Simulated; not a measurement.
A set of 12 reactions (isomerisation), with CCSD(T)/CBS values in kJ/mol:

```csv
reaction,ΔE
`BC(C)=O` → `OC1BC1`,108.8
`C[SiH]1B[SiH2]1` → `[SiH3]C1B[SiH2]1`,2.1
`CC1N=C1S` → `CC1(S)C=N1`,22.9
`CCN1BC1` → `NCC1BC1`,103.0
`C/C([SiH3])=C\N` → `CC([SiH3])C=N`,14.7
`C[Si]([SiH3])(Cl)Cl` → `[SiH3]C[SiH](Cl)Cl`,-3.5
`N[Si](O)F`• → `[NH][SiH](O)F`•,81.8
`FC[SiH2][SnH2][F]` → `[CH3][Sn]([F])([F])[SiH3]`,-196.3
`O/C=[C](\[AlH2])[SiH3]` → `O[SiH]1C[CH2][AlH]1`,-127.3
`O[BH][GeH2][CH2]O` → `[CH3][GeH]([OH])[BH]O`,-135.8
`O=C=N[SiH2]F` → `O=C1N[SiH]1F`,172.1
`B[SiH2]O[SiH2]F` → `OB[SiH2][SiH2]F`,68.2
```

Program: an electronic-structure code. Geometries: PBE0-D4/def2-TZVP. ΔE: electronic, gas phase. CCSD(T)/CBS is the MP2 limit (def2-TZVPP, def2-QZVPP) plus CCSD(T) − MP2 in def2-TZVPP, frozen cores. This one scheme is used for every species. Double bonds are as drawn, so ΔE can hold a change between cis and trans. Functionals use def2-TZVPP. B3LYP here is the variant with VWN-RPA as its local correlation; programs differ in this. Open shells (•) are unrestricted, without spin–orbit coupling. Elements past krypton have def2 core potentials. For Ge, Sn outer-core shells are correlated without core-valence functions, which leaves a few kJ/mol of doubt a bond. Scalar relativity is left out up to krypton. Each species was taken in one conformer, which may not be the lowest. Close contacts that the SMILES don't draw, and that count in the energies: O···B 1.75 Å in `BC(C)=O`.

Problem. Give the mean, mean absolute and largest difference (level minus CCSD(T)/CBS, kJ/mol) for: r2SCAN-D4, PBE0-D4, B3LYP-D4, ωB97X-V, ωB97M-V, PBE, r2SCAN, B3LYP, MP2/def2-TZVPP, SCS-MP2/def2-TZVPP, CCSD/def2-TZVPP, MP2/def2-QZVPP, SCS-MP2/def2-QZVPP, CCSD/CBS(def2). (Estimate.)

Solution. Computed: 
| level | mean | mean absolute | largest |
| --- | --- | --- | --- |
| r2SCAN-D4 | 3.5 | 6.7 | -14.4 |
| PBE0-D4 | 1.7 | 10.3 | -28.5 |
| B3LYP-D4 | 6.2 | 7.9 | 18.2 |
| ωB97X-V | -0.3 | 5.0 | 15.9 |
| ωB97M-V | 0.3 | 4.7 | 15.9 |
| PBE | 4.6 | 15.7 | -45.6 |
| r2SCAN | 3.6 | 6.7 | -14.4 |
| B3LYP | 6.9 | 8.5 | 18.0 |
| MP2/def2-TZVPP | 2.3 | 5.5 | 15.4 |
| SCS-MP2/def2-TZVPP | 3.2 | 7.1 | 17.0 |
| CCSD/def2-TZVPP | 0.8 | 5.0 | 12.8 |
| MP2/def2-QZVPP | 1.2 | 6.5 | 19.8 |
| SCS-MP2/def2-QZVPP | 2.0 | 6.5 | 17.0 |
| CCSD/CBS(def2) | -1.0 | 3.5 | 8.5 |

The largest T1 diagnostic in the set is 0.017, for `BC(C)=O` (customary mark 0.02).

CCSD(T)/CBS is a level of theory with its own doubt, and the functionals carry their triple-zeta basis error, so these figures describe this set and don't rank the functionals.

Wall-clock times of runs on species here (7 to 14 atoms): PBE0-D4/def2-TZVPP single point (24 runs), 1.9 to 10 s each on 2 to 4 threads; r2SCAN-D4/def2-TZVPP single point (24 runs), 3.1 to 12 s each on 2 to 4 threads; B97M-V/def2-TZVPP single point (11 runs), 6 to 18 s each on 2 to 4 threads; MP2/def2-QZVPP single point (23 runs), 3.4 to 46 s each on 2 to 4 threads, plus one NVIDIA H100 GPU for 2 of the runs; PBE0-D4/def2-TZVP relaxation (24 runs), 12 s to 3.2 min each on 2 to 4 threads, plus one NVIDIA H100 GPU for 2 of the runs; PBE0-D4/def2-TZVP vibrational analysis (11 runs), 78 s to 4 min each on 2 to 4 threads. They ran on various AMD EPYC, Arm Neoverse and Intel Xeon processors (where recorded). Some hosts and some GPUs were shared with other jobs. The program was a development build.
